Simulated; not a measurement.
The bismuth ion Bi10+, configuration [Xe] 4f14 5d4 6p1 (not the ground configuration).

Method: scalar-relativistic Kohn-Sham, LDA (Slater exchange, Perdew-Wang correlation), spin-polarised, spherical densities, finite nucleus; open shells are filled with parallel spins first (spin-orbit coupling, left out, can overturn this in heavy ions); Fermi nuclear charge, rms radius 5.5211 fm; computed with a radial shooting solver on a logarithmic mesh with Libxc functionals.

Energy parts (eV):
| part | energy |
|---|---|
| total | -584553.52 |
| kinetic | 662457.54 |
| electron-nucleus | -1448393.35 |
| Hartree | 211631.42 |
| exchange-correlation | -10249.13 |

Orbitals (lengths in bohr, moments of r in powers of bohr; r(max) is where P^2 peaks; r(90%) holds 90 % of the orbital's charge):
\begin{tabular}{lrrrrrr}
orbital & occ. & eigenvalue (eV) & r(90%) & r(max) & <r^2> & <r^4> \\ \hline
1s up & 1 & -90723.52 & 0.0290 & 0.009671 & 0.0003468 & 3.337e-07 \\
1s down & 1 & -90723.44 & 0.0290 & 0.009671 & 0.0003468 & 3.337e-07 \\
2s up & 1 & -16449.13 & 0.103 & 0.05624 & 0.005251 & 0.00004790 \\
2s down & 1 & -16448.50 & 0.103 & 0.05624 & 0.005251 & 0.00004789 \\
2p up & 3 & -14108.78 & 0.0989 & 0.04692 & 0.004487 & 0.00004000 \\
2p down & 3 & -14108.22 & 0.0989 & 0.04692 & 0.004487 & 0.00004000 \\
3s up & 1 & -4102.673 & 0.252 & 0.1586 & 0.03374 & 0.001715 \\
3s down & 1 & -4102.310 & 0.252 & 0.1586 & 0.03374 & 0.001714 \\
3p up & 3 & -3433.677 & 0.260 & 0.1589 & 0.03503 & 0.001921 \\
3p down & 3 & -3433.294 & 0.260 & 0.1589 & 0.03503 & 0.001921 \\
3d up & 5 & -2759.257 & 0.244 & 0.1294 & 0.02901 & 0.001473 \\
3d down & 5 & -2758.745 & 0.244 & 0.1294 & 0.02901 & 0.001473 \\
4s up & 1 & -1073.966 & 0.540 & 0.3558 & 0.1604 & 0.03704 \\
4s down & 1 & -1073.287 & 0.540 & 0.3559 & 0.1604 & 0.03700 \\
4p up & 3 & -854.3633 & 0.583 & 0.3758 & 0.1839 & 0.04977 \\
4p down & 3 & -853.6701 & 0.582 & 0.3759 & 0.1838 & 0.04966 \\
4d up & 5 & -602.8868 & 0.627 & 0.3812 & 0.2052 & 0.06590 \\
4d down & 5 & -602.0762 & 0.626 & 0.3812 & 0.2048 & 0.06555 \\
4f up & 7 & -325.5817 & 0.691 & 0.3407 & 0.2278 & 0.09799 \\
5s up & 1 & -324.8991 & 1.15 & 0.7634 & 0.7337 & 0.7539 \\
4f down & 7 & -324.6119 & 0.688 & 0.3406 & 0.2262 & 0.09615 \\
5s down & 1 & -321.3407 & 1.14 & 0.7610 & 0.7284 & 0.7437 \\
5p up & 3 & -259.7302 & 1.28 & 0.8437 & 0.9142 & 1.184 \\
5p down & 3 & -255.6553 & 1.28 & 0.8407 & 0.9081 & 1.170 \\
5d up & 4 & -183.0522 & 1.53 & 0.9703 & 1.267 & 2.339 \\
5d down & 0 & -178.5507 & 1.53 & 0.9665 & 1.263 & 2.333 \\
6s up & 0 & -142.1838 & 2.20 & 1.548 & 2.794 & 10.52 \\
6s down & 0 & -138.1529 & 2.22 & 1.551 & 2.830 & 10.83 \\
6p up & 1 & -120.1222 & 2.46 & 1.737 & 3.489 & 16.43 \\
6p down & 0 & -116.5014 & 2.49 & 1.745 & 3.563 & 17.18 \\
5f up & 0 & -110.7275 & 2.08 & 1.266 & 2.268 & 7.744 \\
5f down & 0 & -106.3057 & 2.10 & 1.268 & 2.316 & 8.160 \\
\end{tabular}

The highest occupied level is 6p up at -120.12 eV. The configuration is held as typed, so some empty levels lie below it. Summed over all electrons, <r^2> = 22.75 bohr^2, which gives a Langevin (diamagnetic) susceptibility term of -18 x 10^-6 cm^3/mol. Spin moment in Bohr magnetons: 5. The density falls to 0.001 e/bohr^3 at r = 2.85 bohr.

Run time: the run behind this took 0.37 s on one thread (processor not recorded).
